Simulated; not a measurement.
Results of the Gaussian-basis code of the program.

A structure relaxed at PBE0-D4/def2-TZVP, charge 0, multiplicity 1:

```xyz
12

N    -0.637   -1.005    1.882
Al   -0.993   -0.974    0.162
Cl   -2.040   -2.620   -0.622
C    -0.441    0.497   -0.971
Si    1.325    1.032   -0.705
H    -0.906   -1.742    2.513
H    -0.120   -0.291    2.370
H    -1.095    1.354   -0.766
H    -0.592    0.222   -2.020
H     2.256   -0.100   -0.972
H     1.720    2.170   -1.581
H     1.522    1.456    0.710
```

Task: Give its formula and SMILES.

Result: CH7AlClNSi, `[NH2][Al]([Cl])[CH2][SiH3]`.

Task: Summarise the bond lengths by kind.

Result: 1 × Al–N 1.757 Å; 2 × H–N 1.007 Å; 1 × Al–Cl 2.102 Å; 1 × Al–C 1.937 Å; 1 × C–Si 1.865 Å; 2 × C–H 1.094 to 1.097 Å; 3 × H–Si 1.489 to 1.490 Å.

Wall time of a run on this molecule (12 atoms): PBE0-D4/def2-TZVP relaxation, 37 s. It ran on 4 threads of Arm Neoverse V1. The host was shared, and the program was a development build.
